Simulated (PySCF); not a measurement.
Identify the unknown among the candidates.

- Rotational structure: rotational constants A, B, C: 5.081, 1.522, 1.426 GHz [GFN2-xTB]
- UV, strongest line: among the 8 lowest singlet transitions: S5 at 7.23 eV (172 nm, f = 0.033) [TDDFT B3LYP/def2-SVPD]
- Dipole: 3.81 D [B3LYP/def2-SVPD]
- Triplet: lowest triplet excitation (Tamm–Dancoff): 5.55 eV [TDA B3LYP/def2-SVPD]
- Polarisability: 71.5 au [B3LYP/def2-SVPD]
- UV, first state: lowest singlet excitation: 6.64 eV (187 nm, f = 0.000) [TDDFT B3LYP/def2-SVPD]

Gas-phase values; electronic properties from PySCF, density fitting. Levels stand in brackets. Geometry: GFN2-xTB, one conformer, isolated molecule.

Question: Which candidate is it?
A. `C#CCCCC#N`
B. `C=C=C(C)CC#N`
C. `C#C/C=N\C1CC1`

Answer: A. It is `C#CCCCC#N`. Numbering: `[CH:1]#[C:2][CH2:3][CH2:4][CH2:5][C:6]#[N:7]`. Its formula, C6H7N, gives 4 degrees of unsaturation: 0 rings and 4 π bonds in the structure found. The optimised geometry has point group C1 and is an asymmetric top.

The others, at the same levels:
- `C=C=C(C)CC#N` fails: its computed lowest singlet excitation is 5.62 eV (221 nm, f = 0.002) (against 6.64 eV), lowest triplet excitation (Tamm–Dancoff) is 4.62 eV (against 5.55 eV) and static isotropic polarisability is 78.4 au (against 71.5 au).
- `C#C/C=N\C1CC1` fails: its computed lowest singlet excitation is 4.43 eV (280 nm, f = 0.003) (against 6.64 eV), lowest triplet excitation (Tamm–Dancoff) is 3.50 eV (against 5.55 eV) and strongest line among the 8 lowest singlet transitions is S3 at 5.26 eV (236 nm, f = 0.394) (against S5 at 7.23 eV).

Each candidate is one conformer, not necessarily the lowest. The conformers computed, where there is a choice (atom-mapped SMILES and torsion angles):
- `[CH:1]#[C:2][CH2:3][CH2:4][CH2:5][C:6]#[N:7]`: C2–C3–C4–C5 65°, C3–C4–C5–C6 66°
- `[CH2:1]=[C:2]=[C:3]([CH3:4])[CH2:5][C:6]#[N:7]`: C2–C3–C5–C6 -108°
- `[CH:1]#[C:2]/[CH:3]=[N:4]\[CH:5]1[CH2:6][CH2:7]1`: C3–N4–C5–C6 -147°

Cost: 3 timed runs behind this (TDDFT B3LYP/def2-SVPD; inputs of 14 atoms) took 22 to 47 s of wall time each, on one thread of Arm Neoverse N1 or Arm Neoverse V1 (where recorded). Some hosts were shared with other jobs.
